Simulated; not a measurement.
Coupled-cluster diagnostics for the cluster Ta₂N₂.

Geometry of the singlet (r2SCAN-D4/def2-TZVP):

```xyz
4

Ta   -1.151    0.299   -0.648
Ta    1.151   -0.300    0.647
N     0.672    0.363   -1.028
N    -0.672   -0.362    1.028
```

In the def2 sets Ta takes a core potential; there is no spin–orbit coupling. Correlated methods freeze 2 core orbitals; core or outer-core shells of Ta are correlated, in sets that lack core-valence functions. The geometry of the singlet was relaxed on an unsound state (restricted singlet, unstable towards broken spin symmetry). The structure comes from a short search, and lower isomers may exist.

Problem. Estimate the CCSD(T) correlation energy, the shares of MP2 and (T), T1 and the reference's ⟨S²⟩ for: charge 0, singlet, own geometry in def2-TZVPP; and the rough time on 4 threads of Arm Neoverse V2 on a shared host.

Solution. 
| state | basis | correlation (eV) | MP2 share (%) | (T) share (%) | T1 | ⟨S²⟩ (pure) | wall time | remarks |
| --- | --- | --- | --- | --- | --- | --- | --- | --- |
| charge 0, singlet, own geometry | def2-TZVPP | -33.589 | 99.3 | 7.0 | 0.027 | 0.00 (0.00) | 24 s | restricted SCF unstable |
Customary marks for T1 are 0.02 (closed shells), 0.045 (open shells) and about 0.05 (3d metals). T1 exceeds 0.02 in 1 of 1 rows and 0.045 in 0; the higher it lies, the less the single-reference result can be trusted.
